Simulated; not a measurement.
Values are calculated unless marked as measured or tabulated.
Ionisation of the polonium ion Po+, [Hg] 6p3, to [Hg] 6p2 as the strength of local exchange is varied. Code: a radial shooting solver on a logarithmic mesh with Libxc functionals. Model: scalar-relativistic Kohn-Sham, Slater X-alpha exchange (alpha = 2/3 is LDA exchange), no correlation, spin-unpolarised, spherical densities, finite nucleus; Fermi nuclear charge, rms radius 5.5628 fm.

alpha = 0.597: E(Po+) (hartree) -22124.4891; exchange (hartree) -341.3965; IE (eV) 15.355; -e of the level emptied (eV) 11.381 (6p); <r> of it (bohr) 2.692
alpha = 0.613: E(Po+) (hartree) -22133.6996; exchange (hartree) -350.6947; IE (eV) 15.517; -e of the level emptied (eV) 11.531 (6p); <r> of it (bohr) 2.682
alpha = 0.641: E(Po+) (hartree) -22149.8275; exchange (hartree) -366.9853; IE (eV) 15.802; -e of the level emptied (eV) 11.796 (6p); <r> of it (bohr) 2.664
alpha = 0.648: E(Po+) (hartree) -22153.8613; exchange (hartree) -371.0616; IE (eV) 15.874; -e of the level emptied (eV) 11.863 (6p); <r> of it (bohr) 2.660
alpha = 0.667: E(Po+) (hartree) -22164.8140; exchange (hartree) -382.1335; IE (eV) 16.069; -e of the level emptied (eV) 12.045 (6p); <r> of it (bohr) 2.648
alpha = 0.686: E(Po+) (hartree) -22175.7723; exchange (hartree) -393.2162; IE (eV) 16.266; -e of the level emptied (eV) 12.228 (6p); <r> of it (bohr) 2.637
alpha = 0.763: E(Po+) (hartree) -22220.2384; exchange (hartree) -438.2422; IE (eV) 17.075; -e of the level emptied (eV) 12.984 (6p); <r> of it (bohr) 2.591
alpha = 0.91: E(Po+) (hartree) -22305.3795; exchange (hartree) -524.6982; IE (eV) 18.672; -e of the level emptied (eV) 14.486 (6p); <r> of it (bohr) 2.509

NIST Atomic Spectra Database: 19 +/- 1.7 eV (semi-empirical). The central value is not met in this range of alpha. Spin polarisation and multiplet splitting are left out, so open shells lie too high by an amount that depends on their filling. Spin-orbit splitting is averaged out at the scalar-relativistic level.

Beside tabulated values, note that spin-unpolarised runs miss the spin-polarisation part of the exchange energy of open shells, and scalar-relativistic runs lack spin-orbit coupling.

Cost: 16 timed runs behind this needed 0.13 to 0.19 s of wall time each (median 0.14 s), on one thread (processor not recorded).
